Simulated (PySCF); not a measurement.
PySCF input (TPSS/def2-TZVPD):

```python
from pyscf import gto, scf, dft

mol = gto.M(
    atom='''
    N    -0.02699966    0.15274597   -1.17841921
    N     0.06098592   -0.33245251   -0.09505232
    O    -0.02973799    0.15724322    1.11428760
    ''',
    basis='def2-tzvpd',
    charge=-1,
    spin=1,
    verbose=4,
)

mf = dft.UKS(mol, xc='tpss').density_fit(auxbasis='def2-universal-jkfit')
mf.grids.level = 3
mf.conv_tol = 1e-9
mf.max_cycle = 100
mf.max_memory = 1500
mf.kernel()
if not mf.converged:
    mf = mf.newton()
    mf.kernel(mf.make_rdm1())
for _ in range(2):
    mo, _, stable, _ = mf.stability(return_status=True)
    if stable:
        break
    mf.kernel(mf.make_rdm1(mo, mf.mo_occ))
mf.analyze()
```

Output:

```
PySCF version 2.14.0

[INPUT] verbose = 4
[INPUT] num. atoms = 3
[INPUT] num. electrons = 23
[INPUT] charge = -1
[INPUT] spin (= nelec alpha-beta = 2S) = 1
[INPUT] symmetry False subgroup None
[INPUT] Mole.unit = angstrom
[INPUT] Symbol           X                Y                Z      unit          X                Y                Z       unit  Magmom
[INPUT]  1 N     -0.026999660000   0.152745970000  -1.178419210000 AA   -0.051021962856   0.288648049931  -2.226889566826 Bohr   0.0
[INPUT]  2 N      0.060985920000  -0.332452510000  -0.095052320000 AA    0.115246686255  -0.628244193324  -0.179622852305 Bohr   0.0
[INPUT]  3 O     -0.029737990000   0.157243220000   1.114287600000 AA   -0.056196656595   0.297146620745   2.105698387999 Bohr   0.0

nuclear repulsion = 57.367281706779
number of shells = 40
number of NR pGTOs = 159
number of NR cGTOs = 114
basis = def2-tzvpd
ecp = {}

******** <class 'pyscf.df.df_jk.DFUKS'> ********
method = DFUKS
initial guess = minao
damping factor = 0
level_shift factor = 0
DIIS = <class 'pyscf.scf.diis.CDIIS'>
diis_start_cycle = 1
diis_space = 8
diis_damp = 0
SCF conv_tol = 1e-09
SCF conv_tol_grad = None
SCF max_cycles = 100
direct_scf = False
number electrons alpha = 12  beta = 11
XC library pyscf.dft.libxc version 7.1.2
    S. Lehtola, C. Steigemann, M. J. T. Oliveira, and M. A. L. Marques,  SoftwareX 7, 1–5 (2018)
XC functionals = tpss
    J. Tao, J. P. Perdew, V. N. Staroverov, and G. E. Scuseria,  Phys. Rev. Lett. 91, 146401 (2003)
    J. P. Perdew, J. Tao, V. N. Staroverov, and G. E. Scuseria,  J. Chem. Phys. 120, 6898 (2004)
    J. Tao, J. P. Perdew, V. N. Staroverov, and G. E. Scuseria,  Phys. Rev. Lett. 91, 146401 (2003)
    J. P. Perdew, J. Tao, V. N. Staroverov, and G. E. Scuseria,  J. Chem. Phys. 120, 6898 (2004)
radial grids:
    Treutler-Ahlrichs [JCP 102, 346 (1995); DOI:10.1063/1.469408] (M4) radial grids

becke partition: Becke, JCP 88, 2547 (1988); DOI:10.1063/1.454033
pruning grids: <function nwchem_prune>
grids dens level: 3
symmetrized grids: False
atomic radii adjust function: <function treutler_atomic_radii_adjust>
small_rho_cutoff = 0
Set gradient conv threshold to 3.16228e-05
tot grids = 41888
init E= -185.043382594666
  alpha nocc = 12  HOMO = -0.16618123331957  LUMO = -0.0629388428889541
  beta  nocc = 11  HOMO = -0.306602699457755  LUMO = -0.166181233319556

WARN: HOMO -0.16618123331957 >= LUMO -0.166181233319556

cycle= 1 E= -184.621171918127  delta_E= 0.422  |g|= 0.619  |ddm|=  1.2
[...]
  beta  nocc = 11  HOMO = 0.0285669911444114  LUMO = 0.136185846337156
  HOMO = 0.0838810298843  LUMO = 0.136185846337  gap/eV = 1.42329
Extra cycle  E= -184.771671290455  delta_E= 1.33e-11  |g|= 1.48e-05  |ddm|= 2.6e-05
converged SCF energy = -184.771671290455  <S^2> = 0.75371273  2S+1 = 2.0037093
uhf_internal: lowest eigs of H = [0.1833221  0.19193734 0.21664665]
<class 'pyscf.df.df_jk.DFUKS'> wavefunction is stable in the internal stability analysis
**** SCF Summaries ****
Total Energy =                        -184.771671290454890
Nuclear Repulsion Energy =              57.367281706778975
One-electron Energy =                 -371.684838006779898
Two-electron Energy =                  129.545885009546026
Two-electron Coulomb Energy =          152.091680286379244
DFT Exchange-Correlation Energy =      -22.545795276833218
HOMO-LUMO gap [eV] =                     1.423286551203256
**** MO energy ****
                             alpha | beta                alpha | beta
MO #1   energy= -18.6476698932529  | -18.6420963414391  occ= 1 | 1
MO #2   energy= -13.9744440794457  | -13.9689596846833  occ= 1 | 1
MO #3   energy= -13.8798880648207  | -13.8690116663112  occ= 1 | 1
MO #4   energy= -0.793596453274617 | -0.781440407054632 occ= 1 | 1
MO #5   energy= -0.637239949441351 | -0.621760611318159 occ= 1 | 1
MO #6   energy= -0.271099490175295 | -0.25047940756415  occ= 1 | 1
MO #7   energy= -0.180742679862478 | -0.165161787615118 occ= 1 | 1
MO #8   energy= -0.171943808819185 | -0.153088966485191 occ= 1 | 1
MO #9   energy= -0.144940854960974 | -0.127334423439214 occ= 1 | 1
MO #10  energy= -0.000308557536801222 | 0.00563663900305717 occ= 1 | 1
MO #11  energy= 0.00773587260814605 | 0.0285669911444114 occ= 1 | 1
MO #12  energy= 0.0838810298843242 | 0.136185846337156  occ= 1 | 0
MO #13  energy= 0.193348421760054  | 0.2028912520905    occ= 0 | 0
MO #14  energy= 0.196928735706569  | 0.205474790377115  occ= 0 | 0
MO #15  energy= 0.224596458485005  | 0.229284244177731  occ= 0 | 0
MO #16  energy= 0.231956704302482  | 0.236536676850529  occ= 0 | 0
MO #17  energy= 0.232499045762407  | 0.238922092436705  occ= 0 | 0
MO #18  energy= 0.274041608525586  | 0.278887725180906  occ= 0 | 0
MO #19  energy= 0.320909969086742  | 0.327352334665569  occ= 0 | 0
MO #20  energy= 0.402658826790478  | 0.413437272236465  occ= 0 | 0
MO #21  energy= 0.457243079342488  | 0.461475920132463  occ= 0 | 0
MO #22  energy= 0.459484748853559  | 0.463111977099325  occ= 0 | 0
MO #23  energy= 0.462553198931593  | 0.465732063354672  occ= 0 | 0
MO #24  energy= 0.476584832823595  | 0.483203150128553  occ= 0 | 0
MO #25  energy= 0.496854848367487  | 0.508036338347668  occ= 0 | 0
MO #26  energy= 0.546773536825081  | 0.550774454595479  occ= 0 | 0
MO #27  energy= 0.555889488110889  | 0.560440159898913  occ= 0 | 0
MO #28  energy= 0.566132814161667  | 0.574299965569383  occ= 0 | 0
MO #29  energy= 0.580845390901236  | 0.582908875937801  occ= 0 | 0
MO #30  energy= 0.592198994065195  | 0.599643797325589  occ= 0 | 0
MO #31  energy= 0.630677433957254  | 0.635203279673487  occ= 0 | 0
MO #32  energy= 0.649105469653627  | 0.656378576930603  occ= 0 | 0
MO #33  energy= 0.661595514582398  | 0.666336725124119  occ= 0 | 0
MO #34  energy= 0.669013861966434  | 0.678617674008256  occ= 0 | 0
MO #35  energy= 0.692322504032039  | 0.696213690808434  occ= 0 | 0
MO #36  energy= 0.706322976791697  | 0.714171660156819  occ= 0 | 0
MO #37  energy= 0.720990143273545  | 0.732824765937625  occ= 0 | 0
MO #38  energy= 0.749380003808375  | 0.750283856982952  occ= 0 | 0
MO #39  energy= 0.790381845046575  | 0.804826750618538  occ= 0 | 0
MO #40  energy= 0.850405112146078  | 0.860793306990963  occ= 0 | 0
MO #41  energy= 0.945920954889681  | 0.959293300931406  occ= 0 | 0
MO #42  energy= 0.955742795273154  | 0.961271864492047  occ= 0 | 0
MO #43  energy= 0.994383623425975  | 1.0066472471521    occ= 0 | 0
MO #44  energy= 1.08901642122095   | 1.09563452893485   occ= 0 | 0
MO #45  energy= 1.09854627054602   | 1.10066680200504   occ= 0 | 0
MO #46  energy= 1.14082870479867   | 1.14825738523341   occ= 0 | 0
MO #47  energy= 1.20678506172107   | 1.21658080237795   occ= 0 | 0
MO #48  energy= 1.31924102560155   | 1.33262881785886   occ= 0 | 0
MO #49  energy= 1.33795652926814   | 1.34932097769966   occ= 0 | 0
MO #50  energy= 1.41277427979629   | 1.41985043822571   occ= 0 | 0
MO #51  energy= 1.41544035558053   | 1.4213873769486    occ= 0 | 0
MO #52  energy= 1.52591858118401   | 1.54983959405975   occ= 0 | 0
MO #53  energy= 1.61619726072044   | 1.6348628607357    occ= 0 | 0
MO #54  energy= 1.69579026229913   | 1.70875994238713   occ= 0 | 0
MO #55  energy= 1.72398609420259   | 1.73612209714443   occ= 0 | 0
MO #56  energy= 1.79009393882149   | 1.79684062541585   occ= 0 | 0
MO #57  energy= 1.93200450907072   | 1.9407907559229    occ= 0 | 0
MO #58  energy= 2.0124316999388    | 2.01841675262345   occ= 0 | 0
MO #59  energy= 2.04365439613945   | 2.06012899887091   occ= 0 | 0
MO #60  energy= 2.11520046238206   | 2.12884314514621   occ= 0 | 0
MO #61  energy= 2.16947178933763   | 2.17973310875686   occ= 0 | 0
MO #62  energy= 2.35717372208958   | 2.37299575725089   occ= 0 | 0
MO #63  energy= 2.36311078103202   | 2.38511386643277   occ= 0 | 0
MO #64  energy= 2.37976746096597   | 2.39273335141917   occ= 0 | 0
MO #65  energy= 2.43397672338018   | 2.45275085263347   occ= 0 | 0
MO #66  energy= 2.60041728827804   | 2.62127481442138   occ= 0 | 0
MO #67  energy= 2.73840891381446   | 2.74977206754407   occ= 0 | 0
MO #68  energy= 2.77086474040598   | 2.79945474867262   occ= 0 | 0
MO #69  energy= 2.85768006127942   | 2.87131285832331   occ= 0 | 0
MO #70  energy= 2.98656752555473   | 2.99845388198514   occ= 0 | 0
MO #71  energy= 3.15167979515849   | 3.15810581730892   occ= 0 | 0
MO #72  energy= 3.30601324652721   | 3.3202139575823    occ= 0 | 0
MO #73  energy= 3.39813875717729   | 3.41123173845497   occ= 0 | 0
MO #74  energy= 3.4719383252091    | 3.481631352645     occ= 0 | 0
MO #75  energy= 3.76945957431681   | 3.78704748684375   occ= 0 | 0
MO #76  energy= 3.81925103412939   | 3.8346364094041    occ= 0 | 0
MO #77  energy= 3.88396346851603   | 3.90086523544022   occ= 0 | 0
MO #78  energy= 3.93522002559068   | 3.95383456142147   occ= 0 | 0
MO #79  energy= 4.04382106755781   | 4.06508783338926   occ= 0 | 0
MO #80  energy= 4.08512871979883   | 4.10282952838381   occ= 0 | 0
MO #81  energy= 4.23771409222271   | 4.26411809534187   occ= 0 | 0
MO #82  energy= 4.314001226043     | 4.33309691424373   occ= 0 | 0
MO #83  energy= 4.3203230391012    | 4.34101742270987   occ= 0 | 0
MO #84  energy= 4.66267590519013   | 4.69190582298432   occ= 0 | 0
MO #85  energy= 4.70091806606455   | 4.72436829094286   occ= 0 | 0
MO #86  energy= 4.77228578088373   | 4.79304185884485   occ= 0 | 0
MO #87  energy= 4.77288336065347   | 4.79650251155378   occ= 0 | 0
MO #88  energy= 4.81585873977951   | 4.84101358218597   occ= 0 | 0
MO #89  energy= 4.90134077098984   | 4.9361703823886    occ= 0 | 0
MO #90  energy= 4.96778854005975   | 4.99827547970152   occ= 0 | 0
MO #91  energy= 4.99727039862221   | 5.01633801355237   occ= 0 | 0
MO #92  energy= 5.04404999022373   | 5.0664865793882    occ= 0 | 0
MO #93  energy= 5.15699555163      | 5.17563390278117   occ= 0 | 0
MO #94  energy= 5.2251016339831    | 5.25928450396965   occ= 0 | 0
MO #95  energy= 5.32714637497059   | 5.34490363227886   occ= 0 | 0
MO #96  energy= 5.40373957658496   | 5.41305765992421   occ= 0 | 0
MO #97  energy= 5.41186353249037   | 5.42163701248946   occ= 0 | 0
MO #98  energy= 5.60756563564159   | 5.61906837122101   occ= 0 | 0
MO #99  energy= 5.60986589192677   | 5.62347334401867   occ= 0 | 0
MO #100 energy= 5.85570050225134   | 5.87530825657888   occ= 0 | 0
MO #101 energy= 6.21645089086771   | 6.23217686519962   occ= 0 | 0
MO #102 energy= 6.21647971468963   | 6.23895360187719   occ= 0 | 0
MO #103 energy= 6.49970564361596   | 6.5207140095885    occ= 0 | 0
MO #104 energy= 6.57477395700939   | 6.59211261422885   occ= 0 | 0
[...]
```
